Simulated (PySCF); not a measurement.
# Two-component Hartree-Fock for Mt⁶⁴⁺ (meitnerium, charge +64)

Start: [Kr] 4d9; 4d3/2 filled at m_j = -3/2, -1/2, +1/2, +3/2; 4d5/2 filled at m_j = -3/2, -1/2, +1/2, +3/2, +5/2. Calculated with PySCF 2.14 in an uncontracted even-tempered set (15 s from 12 bohr⁻², ratio 2.8; 14 p from 16 bohr⁻², ratio 2.8; 9 d from 16 bohr⁻², ratio 2.8; 3 f from 65 bohr⁻², ratio 3): generalised Hartree-Fock with the X2C-1e Hamiltonian and a Gaussian nucleus; one run each with spin-orbit coupling (SO) switched off, then screened by Boettger's factors.

| spinor shell | electrons | ε, spin-free (eV) | ε, screened SO (eV) | weight of nominal j (screened SO) | rms radius, screened SO (bohr) |
| --- | --- | --- | --- | --- | --- |
| 1s1/2 | 2 | -182391.4 | -182135.7 | 1.000 | 0.0114 |
| 2s1/2 | 2 | -39782.7 | -39699.4 | 1.000 | 0.0468 |
| 2p1/2 | 2 | -31513.0 | -38642.6 | 1.000 | 0.0383 |
| 2p3/2 | 4 | -31513.0 | -29377.3 | 1.000 | 0.0504 |
| 3s1/2 | 2 | -13325.2 | -13297.0 | 1.000 | 0.120 |
| 3p1/2 | 2 | -11066.2 | -12811.1 | 1.000 | 0.113 |
| 3p3/2 | 4 | -11066.2 | -10514.9 | 1.000 | 0.135 |
| 3d3/2 | 4 | -9569.5 | -9808.4 | 1.000 | 0.116 |
| 3d5/2 | 6 | -9569.5 | -9395.0 | 1.000 | 0.121 |
| 4s1/2 | 2 | -6008.5 | -5998.5 | 1.000 | 0.248 |
| 4p1/2 | 2 | -5197.1 | -5778.6 | 1.000 | 0.244 |
| 4p3/2 | 4 | -5197.1 | -5010.1 | 1.000 | 0.284 |
| 4d3/2 | 4 | -4613.9 | -4693.9 | 1.000 | 0.267 |
| 4d5/2 | 5 | -4613.9 | -4554.7 | 1.000 | 0.276 |

```
   quantity     spin-free   screened SO
E (hartree)  -40266.21796  -40565.04374
        M_J           5/2           5/2
       ⟨J²⟩         8.750         8.750
       ⟨L²⟩         6.000         6.546
       ⟨S²⟩         0.750         1.297
```

Each row is a mean over spinors that exchange with the open shell spreads, by up to 23.034 eV (4p3/2).

Breit and QED terms are absent; they matter most for the inner s and p1/2 levels.

Densities and radii are taken from the X2C orbitals without a picture-change correction, which distorts them close to the nucleus.

Without spin-orbit coupling the j labels of p, d and f shells carry no meaning; the spin-free column gives the mean over the occupied spinors of each nl shell.

Run times: of two timed runs behind this, the shorter took 7 s of wall time and the longer 7.1 s, on one thread of Intel Xeon Platinum 8375C. The hosts were shared with other jobs. Work shared with other runs, such as the integrals, isn't counted.
